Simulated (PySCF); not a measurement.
Isomers of C3H12O2Si3.

All values: B3LYP/def2-SVPD (PySCF) at PBE0-D3(BJ)/def2-SVP geometries, gas phase, one conformer each. Core orbitals are frozen in the response; Δα² is half the sum of the squared differences of the principal polarisabilities.

Problem. Rank by HOMO–LUMO gap, lowest first.
A. `[SiH3:1][O:2][SiH:3]([O:4][SiH3:5])[CH:6]1[CH2:7][CH2:8]1` with Si1–O2–Si3–O4 11°, O2–Si3–O4–Si5 -34°, O2–Si3–C6–C7 83°
B. `[CH2:1]=[CH:2][CH2:3][SiH:4]([O:5][SiH3:6])[O:7][SiH3:8]` with C1–C2–C3–Si4 -104°, C2–C3–Si4–O5 -59°, C3–Si4–O5–Si6 101°, C3–Si4–O7–Si8 -56°
C. `[CH3:1][SiH2:2][O:3][Si@@H:4]1[CH2:5][CH2:6][SiH2:7][O:8]1` with C1–Si2–O3–Si4 -19°, Si2–O3–Si4–C5 101°, O3–Si4–C5–C6 -88°, Si4–C5–C6–Si7 -34°, C5–C6–Si7–O8 27°, C6–Si7–O8–Si4 -8°
D. `[CH2:1]=[C:2]([CH3:3])[SiH:4]([O:5][SiH3:6])[O:7][SiH3:8]` with C1–C2–Si4–O5 -9°, C2–Si4–O5–Si6 -93°, C2–Si4–O7–Si8 130°

Solution. B (6.58 eV), D (6.79 eV), A (7.54 eV), C (7.89 eV).

Problem. Rank by dipole moment, lowest first.
A. `[CH2:1]=[C:2]([CH3:3])[SiH:4]([O:5][SiH3:6])[O:7][SiH3:8]` with C1–C2–Si4–O5 -9°, C2–Si4–O5–Si6 -93°, C2–Si4–O7–Si8 130°
B. `[SiH3:1][O:2][SiH:3]([O:4][SiH3:5])[CH:6]1[CH2:7][CH2:8]1` with Si1–O2–Si3–O4 11°, O2–Si3–O4–Si5 -34°, O2–Si3–C6–C7 83°
C. `[CH3:1][SiH2:2][O:3][Si@@H:4]1[CH2:5][CH2:6][SiH2:7][O:8]1` with C1–Si2–O3–Si4 -19°, Si2–O3–Si4–C5 101°, O3–Si4–C5–C6 -88°, Si4–C5–C6–Si7 -34°, C5–C6–Si7–O8 27°, C6–Si7–O8–Si4 -8°

Solution. A (0.66 D), B (0.98 D), C (1.79 D).

All values together:

| SMILES | μ (D) | HOMO (eV) | LUMO (eV) | α (Å³) | Δα (Å³) | ΔSCF removal energy (eV) |
| --- | --- | --- | --- | --- | --- | --- |
| C[SiH2]O[Si@@H]1CC[SiH2]O1 | 1.79 | -7.86 | 0.04 | 16.76 | 2.52 | 9.67 |
| C=C(C)[SiH](O[SiH3])O[SiH3] | 0.66 | -7.45 | -0.66 | 17.81 | 3.98 | 9.54 |
| [SiH3]O[SiH](O[SiH3])C1CC1 | 0.98 | -7.82 | -0.28 | 17.13 | 2.35 | 9.62 |
| C=CC[SiH](O[SiH3])O[SiH3] | 0.74 | -7.02 | -0.44 | 17.63 | 2.61 | 8.98 |

Conformers: `[CH3:1][SiH2:2][O:3][Si@@H:4]1[CH2:5][CH2:6][SiH2:7][O:8]1` with C1–Si2–O3–Si4 -19°, Si2–O3–Si4–C5 101°, O3–Si4–C5–C6 -88°, Si4–C5–C6–Si7 -34°, C5–C6–Si7–O8 27°, C6–Si7–O8–Si4 -8°; `[CH2:1]=[C:2]([CH3:3])[SiH:4]([O:5][SiH3:6])[O:7][SiH3:8]` with C1–C2–Si4–O5 -9°, C2–Si4–O5–Si6 -93°, C2–Si4–O7–Si8 130°; `[SiH3:1][O:2][SiH:3]([O:4][SiH3:5])[CH:6]1[CH2:7][CH2:8]1` with Si1–O2–Si3–O4 11°, O2–Si3–O4–Si5 -34°, O2–Si3–C6–C7 83°; `[CH2:1]=[CH:2][CH2:3][SiH:4]([O:5][SiH3:6])[O:7][SiH3:8]` with C1–C2–C3–Si4 -104°, C2–C3–Si4–O5 -59°, C3–Si4–O5–Si6 101°, C3–Si4–O7–Si8 -56°.

Time and hardware: 4 timed runs behind this (TDDFT B3LYP/def2-SVPD; inputs of 20 atoms) took 2.4 to 17 min of wall time each, on one thread of Arm Neoverse N1 or Intel Xeon Platinum 8488C. The hosts were shared, so the times are rough.
